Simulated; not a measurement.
Mulliken charges of `FC(F)(F)B(Cl)Cl` from PBE/def2-TZVPP (PBE0-D4/def2-TZVP geometry).

```tsv
atom	x (Å)	y (Å)	z (Å)	charge (e)
F1	-0.559	-1.331	0.944	-0.130
C2	0.346	-0.508	0.388	0.385
F3	1.030	0.072	1.387	-0.130
F4	1.208	-1.269	-0.292	-0.129
B5	-0.394	0.606	-0.522	0.082
Cl6	-1.484	1.686	0.264	-0.043
Cl7	-0.086	0.676	-2.214	-0.035
```

Task: By hand: the dipole of these point charges (1 e Å = 4.8032 D).

Result: Σ q r = (-0.049, 0.085, -0.093) e Å, of length 0.135 e Å = 0.65 D.

Task: How does the dipole of the full density compare? (Best estimate.)

Result: the program gave: (-0.129, 0.205, -0.185) e Å, 1.46 D; the point charges give 0.45 times that, at 6° from its direction.

Point charges leave out the atoms' own dipoles, such as those of lone pairs, and Mulliken's split depends on the basis, so the two needn't agree.

Wall-clock times of runs on this molecule (7 atoms): PBE0-D4/def2-TZVPP single point, 3.7 s; PBE0-D4/def2-TZVP vibrational analysis, 2.5 min. They ran on 4 threads of Arm Neoverse V1. The hosts were shared with other jobs. The program was a development build.
